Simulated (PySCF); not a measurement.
Input for PySCF:
```python
from pyscf import gto, scf

mol = gto.Mole()
mol.atom = '''
    C     0.50074537    0.81819175   -0.32988210
    C    -0.70586189    1.17009358   -0.08873302
    C    -1.00965129   -0.27913191    0.33848979
    C     0.26297918   -1.10749204    0.19311027
    C     1.27133515   -0.33588026   -0.26240290
    H    -1.35970528    2.01262902   -0.11341136
    H    -1.34874892   -0.27046700    1.37881688
    H    -1.80242205   -0.67186881   -0.30541626
    H     0.29282264   -2.15544713    0.43482971
    H     2.30077447   -0.50953277   -0.49831117
'''
mol.basis = 'pcseg-1'
mol.charge = 1
mol.verbose = 4
mol.build()

mf = scf.RHF(mol)
mf = mf.density_fit(auxbasis='def2-universal-jkfit')
mf.kernel()
```

**Question.** Give the total energy at the level DF-HF/pcseg-1 run with PySCF.

**Answer.** -191.7763 Eh

**Question.** Estimate the nuclear repulsion energy that DF-HF/pcseg-1 returns for this input.

**Answer.** 150.7633 Eh

**Question.** What HOMO-LUMO gap does DF-HF/pcseg-1 give?

**Answer.** 10.66 eV

**Question.** Estimate the Mulliken (on the basis functions themselves) charges in atom order that DF-HF/pcseg-1 returns for this input.

**Answer.** C1 0.17, C2 -0.01, C3 -0.15, C4 -0.14, C5 0.03, H6 0.22, H7 0.23, H8 0.23, H9 0.20, H10 0.21

**Question.** Give the HOMO energy at the level DF-HF/pcseg-1.

**Answer.** -15.44 eV

**Question.** Estimate the number of basis functions that DF-HF/pcseg-1 returns for this input.

**Answer.** 95
